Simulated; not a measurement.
The numbers below are computed, except where a source is named.
Dispersion coefficients C6 (hartree bohr^6) between ground-configuration atoms and ions, from the Casimir-Polder integral (3/pi) of alpha_A(iw) alpha_B(iw). Code: a radial shooting solver on a logarithmic mesh with Libxc functionals. Model: scalar-relativistic Kohn-Sham, LB94 model potential, spin-polarised, spherical densities, finite nucleus; open shells are filled with parallel spins first (spin-orbit coupling, left out, can overturn this in heavy ions); Fermi nuclear charge, rms radius of each element as measured or else 0.836 A^(1/3) + 0.57 fm. Response by self-consistent Sternheimer equations with the Hartree and adiabatic LDA kernel, the relativistic mass of each level held fixed and spin-orbit coupling left out. For heavy and open-shell atoms this level of theory can miss by tens of per cent.

C6      Th+    Pb+     He   Ho3+   Ni3+     Rb     Ne
Th+   985.7
Pb+   409.5  186.0
He    32.47  15.96  1.468
Ho3+  126.6  64.75  6.119  26.58
Ni3+  44.72  23.56  2.266  10.14  3.954
Rb     1325  489.5  35.26  133.3  45.95   2231
Ne    63.22  31.79  2.971  12.70  4.794  67.49  6.110

Static polarisabilities (bohr^3): Th+ ([Rn] 6d1 7s2) 72.87, Pb+ ([Hg] 6p1) 22.56, He ([He]) 1.390, Ho3+ ([Xe] 4f10) 5.014, Ni3+ ([Ar] 3d7) 1.661, Rb ([Kr] 5s1) 189.3, Ne ([Ne]) 2.594. The combination rule 2 Ca Cb / ((alpha_b/alpha_a) Ca + (alpha_a/alpha_b) Cb) gives 2.292 for Ni3+-He, against 2.266 from the integral.

Run times: 7 timed runs behind this took 0.19 to 9.3 s of wall time each (median 1.9 s), on one thread (processor not recorded).
